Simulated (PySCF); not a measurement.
# 19F chemical shifts

[PySCF 2.14.0 with density-fitted response routines: GFN2-xTB geometry; σ from GIAO-PBE0/pcSseg-1; one averaged value for each set of equivalent atoms; no solvent; one computed conformer; non-relativistic Hamiltonian]

Shieldings were converted by a linear fit to measured shifts: 19F: δ = 146.13 − 0.903σ +14.6 on sp3 carbon (rms 6.0 ppm, 223 shifts, 7.0 ppm with the 5 outliers that the fit left out vs CFCl3, solution or neat liquid). A few per cent of atoms miss by over 2 rms, more outside the fitted compound classes.

Problem. Give the 19F shifts of `C[C@@H]1C=C[C@H]1F`, `C#CC(C)(C)F`, `N#C/C(F)=C(\C#N)CCl`, `FC1=CCCS1`.

Solution. 
```
           compound                environment  δ (ppm)
 C[C@@H]1C=C[C@H]1F  fluorine on an sp3 carbon   -174.0
        C#CC(C)(C)F  fluorine on an sp3 carbon   -143.6
N#C/C(F)=C(\C#N)CCl           vinylic fluorine    -98.5
          FC1=CCCS1           vinylic fluorine   -119.9
```

Problem. Order these by 19F shift, lowest first.
A. C[C@@H]1C=C[C@H]1F
B. C[C@H](F)C1=CC1
C. CC1=C[C@]1(C)F
D. COc1ccsc1C(=O)F
E. C=C(C)/C=C\F
F. C/N=C/C#CC[Si@@H]1C[C@H]1F

Solution. F (-223.4 ppm, fluorine on an sp3 carbon), B (-182.6 ppm, fluorine on an sp3 carbon), A (-174.0 ppm, fluorine on an sp3 carbon), C (-125.7 ppm, fluorine on an sp3 carbon), E (-116.7 ppm, vinylic fluorine), D (17.9 ppm, fluorine bonded to C).

Time and hardware: 10 timed runs behind this (PBE0/pcSseg-1 NMR shielding; inputs of 11 to 20 atoms) took 12 s to 1.8 min of wall time each (median 19 s), on one thread of various Arm Neoverse and Intel Xeon processors (where recorded). Some hosts were shared, so the times are rough.
